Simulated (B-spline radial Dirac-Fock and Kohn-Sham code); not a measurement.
# Electron momentum distribution of Ra²⁺: Compton profiles

System: Ra²⁺ in the configuration [Xe] 4f14 5d10 6s2 6p6.

Level of theory: the impulse approximation on relativistic Hartree-Fock (Dirac-Fock) wave functions, averaged over the configuration; an atomic code on a B-spline grid. pz is in atomic units of momentum; subshell profiles are per electron, for a selection of subshells; open shells are spread over both j values by their weights.

```csv
pz,J total,J 2p3/2,J 4d5/2,J 4f5/2,J 6p3/2
0,10.46,0.0160,0.0652,0.0517,0.503
0.1,10.43,0.0160,0.0652,0.0517,0.503
0.14,10.40,0.0160,0.0652,0.0517,0.503
0.2,10.33,0.0160,0.0652,0.0517,0.501
0.28,10.20,0.0160,0.0652,0.0517,0.495
0.4,9.897,0.0160,0.0652,0.0517,0.475
0.57,9.266,0.0160,0.0652,0.0517,0.414
0.81,8.151,0.0160,0.0652,0.0517,0.284
1.2,6.616,0.0160,0.0652,0.0517,0.100
1.6,5.740,0.0160,0.0652,0.0517,0.0308
2.3,4.698,0.0160,0.0648,0.0516,0.0213
3.3,3.402,0.0160,0.0627,0.0512,0.00995
4.6,2.560,0.0160,0.0550,0.0487,0.00209
6.6,1.869,0.0159,0.0347,0.0394,0.00156
9.3,1.147,0.0157,0.0120,0.0236,0.000374
13,0.6474,0.0149,0.00293,0.00922,0.000171
19,0.3172,0.0126,0.00233,0.00173,6.80e-05
27,0.1463,0.00863,0.00109,0.000203,1.22e-05
38,0.06200,0.00420,0.000229,1.54e-05,1.01e-05
53,0.02492,0.00138,2.86e-05,< 1e-6,4.09e-06
76,0.009031,0.000263,1.95e-06,< 1e-6,< 1e-6
```

J(0) = 10.46. The 6p3/2 subshell gives the largest part, 19 %.

Mean momentum ⟨p⟩ by subshell (a.u.): 1s1/2 102, 2s1/2 36.5, 2p1/2 47.5, 2p3/2 39.2, 3s1/2 18.2, 3p1/2 21.7, 3p3/2 19.2, 3d3/2 23.1, 3d5/2 22.3, 4s1/2 9.64, 4p1/2 10.9, 4p3/2 9.82, 4d3/2 11.0, 4d5/2 10.7, 4f5/2 11.5, 4f7/2 11.4, 5s1/2 4.61, 5p1/2 4.94, 5p3/2 4.46, 5d3/2 4.41, 5d5/2 4.27, 6s1/2 1.84, 6p1/2 1.87, 6p3/2 1.64.

Values without a named source are computed, but for edge energies of neutral atoms, which are taken from tables.
